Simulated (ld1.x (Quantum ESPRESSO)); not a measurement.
## Ho TM semilocal: all-electron and pseudo phase curves

```json
{
 "Element": "Ho (Z = 67)",
 "Generator": "ld1.x (Quantum ESPRESSO) 7.5",
 "Type": "norm-conserving Troullier–Martins (semilocal form)",
 "Functional": "PBEsol",
 "Relativity": "scalar-relativistic",
 "Frozen core": "[Xe]",
 "Valence charge": "13",
 "Reference configuration": "4f11 5d0 6s0 6p0 (charge +2)",
 "Partial waves": "6s (bound, empty): rc 2.20 bohr; 5d (bound, empty): rc 2.25 bohr; 4f (bound): rc 0.65 bohr; 6p (bound, empty): rc 3.10 bohr",
 "Local potential": "the p channel",
 "Core correction": "a·sin(br)/r model core inside 0.55 bohr"
}
```

The phase is arctan(r·u′/u) with u = r·R(r), unwrapped; energies in Ry, scanned from -3 to 5 Ry. A pole is an energy at which the radial function vanishes at the test radius. The pseudo phase is shifted by a multiple of π to meet the all-electron one at the reference energy, and phase errors are pseudo minus all-electron; the curves can meet again beyond the range given. Levels narrower than the energy grid can be missing from the lists of poles.

| channel | radius (bohr) | reference energy (Ry) | poles, all-electron | poles, pseudo | unbroken range about the reference energy with phases within 0.05 rad | phase error 1 Ry above the reference energy (rad) |
| --- | --- | --- | --- | --- | --- | --- |
| s | 3.37 | -1.07 | 0.21 | -0.51, 0.76 | below -0.7 | -3.019 |
| p | 3.37 | -0.74 | -2.91, 1.27 | 0.43, 3.20 | -2.6 to -0.5 | -0.133 |
| d | 3.37 | -0.99 | -0.63, 3.21 | -0.63, 3.14 | the whole range | -0.001 |
| f | 3.37 | -1.27 | -1.26, 1.69 | -1.26, 1.69 | not even at the reference energy | +0.000 |

A Bessel basis up to 400 Ry misses an occupied level by 0.14 Ry, so cutoffs and ghosts were not judged.

Phases in the d channel:

```
E (Ry)  all-electron  pseudo
 -3.00         1.362   1.361
 -2.76         1.347   1.347
 -2.52         1.329   1.329
 -2.28         1.304   1.304
 -2.04         1.270   1.270
 -1.80         1.217   1.217
 -1.56         1.116   1.116
 -1.32         0.839   0.839
 -1.08        -0.470  -0.470
 -0.84        -1.378  -1.378
 -0.60        -1.588  -1.589
 -0.36        -1.691  -1.691
 -0.12        -1.770  -1.770
  0.12        -1.853  -1.854
  0.36        -1.966  -1.970
  0.60        -2.162  -2.172
  0.84        -2.592  -2.621
  1.08        -3.438  -3.486
  1.32        -4.066  -4.092
  1.56        -4.334  -4.349
  1.80        -4.467  -4.476
  2.04        -4.545  -4.553
  2.28        -4.598  -4.604
  2.52        -4.637  -4.643
  2.76        -4.667  -4.673
  3.00        -4.693  -4.699
  3.24        -4.715  -4.722
  3.48        -4.736  -4.743
  3.72        -4.757  -4.765
  3.96        -4.777  -4.787
  4.20        -4.800  -4.812
  4.44        -4.825  -4.841
  4.68        -4.856  -4.879
  4.92        -4.896  -4.931
```

Time and hardware: the run behind this took 2.4 s (wall time) on one thread (processor not recorded).
